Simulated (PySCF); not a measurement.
Trends in electronic spectra. Computed with PySCF 2.14.0, density-fitted response routines, TDDFT CAM-B3LYP/def2-SVPD, vertical, gas phase, core orbitals frozen in the response. Geometries: PBE0-D3(BJ)/def2-SVP; one conformer of each isolated species. Triplets are in the Tamm–Dancoff approximation. Relativistic effects are left out although some hold elements past zinc.

Task: Rank by computed HOMO energy, lowest first.
A. `OCc1cnsc1`
B. `[GaH2][Cl]`
C. `CCCSSC`
D. `CC#C[SiH2]Cl`
E. `C[C@H](O)C[P@](C)(=S)C1=CC=CC=C1`

Result: B (-9.86 eV), D (-9.32 eV), A (-8.68 eV), C (-8.05 eV), E (-7.54 eV).

```tsv
SMILES	HOMO (eV)	f (S1)	T1 (eV)	gap (eV)	S1 (eV)	S1 mainly
[H][Ga]([H])[Cl]	-9.86	0.000	4.91	8.85	5.24	H→L (97%)
CC#C[SiH2]Cl	-9.32	0.000	4.79	9.73	5.65	H→L (81%)
OCc1cnsc1	-8.68	0.124	–	8.63	5.55	H→L (92%)
CCCSSC	-8.05	0.009	4.13	8.56	4.83	H→L (88%)
C[C@H](O)C[P@](C)(=S)c1ccccc1	-7.54	0.001	4.01	7.75	5.21	H-1→L (91%)
```

H and L stand for HOMO and LUMO; a dash means that no computed state gives the value.

Time and hardware: 5 timed runs behind this (TDDFT CAM-B3LYP/def2-SVPD; inputs of 4 to 28 atoms) needed 5.2 s to 4.7 min of wall time each (median 73 s), on one thread of Intel Xeon 6975P-C (where recorded). Some hosts were shared, so the times are rough.
